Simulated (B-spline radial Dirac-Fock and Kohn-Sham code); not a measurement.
Model: Dirac-Fock orbitals of the configuration average with a finite nucleus. Program: a radial finite-basis atomic code.

Question: This computed X-ray form factor belongs to an atom or ion in its tabulated ground configuration. Which?

```csv
sin θ/λ (Å⁻¹),f₀
0.11,52.168
0.13,51.845
0.45,41.584
0.54,37.902
0.92,24.918
1.1,21.099
1.31,18.160
1.86,13.794
2.22,11.523
```

Answer: Tm¹⁶⁺, with 53 electrons in [Kr] 4d10 4f7. f₀ tends to the number of electrons as s goes to zero, which the first rows give only roughly, and the rate of fall reflects the nuclear charge, 69.

Question: This computed X-ray form factor belongs to an atom or ion in its tabulated ground configuration. Which?

```csv
sin θ/λ (Å⁻¹),f₀
0.05,21.996
0.25,21.908
0.35,21.820
0.4,21.765
0.6,21.476
0.9,20.847
1.4,19.360
3,13.099
3.5,11.330
```

Answer: Sg⁸⁴⁺, with 22 electrons in [Ar] 3d4. f₀ tends to the number of electrons as s goes to zero, which the first rows give only roughly, and the rate of fall reflects the nuclear charge, 106.
